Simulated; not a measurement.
Pa II, configuration [Hg] 5f2 6p5.75 7s2 6d0.25 (fractional occupations, a model configuration). All-electron calculation, Dirac Kohn-Sham, PBE, spin-unpolarised, spherical densities, finite nucleus; open shells are shared between the two j in proportion to 2j + 1; Fermi nuclear charge, rms radius 5.6995 fm. Program: a radial shooting solver on a logarithmic mesh with Libxc functionals.

X-ray form factor f0, the Fourier transform of the density (f0(0) = 90):

sin(theta)/lambda (1/angstrom),f0 (electrons)
0.05,88.504
0.1,84.859
0.15,80.478
0.2,76.085
0.25,71.864
0.3,67.878
0.4,60.786
0.5,54.817
0.6,49.693
0.8,41.330
1,34.942
1.25,28.773
1.5,23.908
2,17.443

Time and hardware: the run behind this took 0.21 s of wall time on one thread of Intel Xeon Platinum 8375C. The host was shared with other jobs.
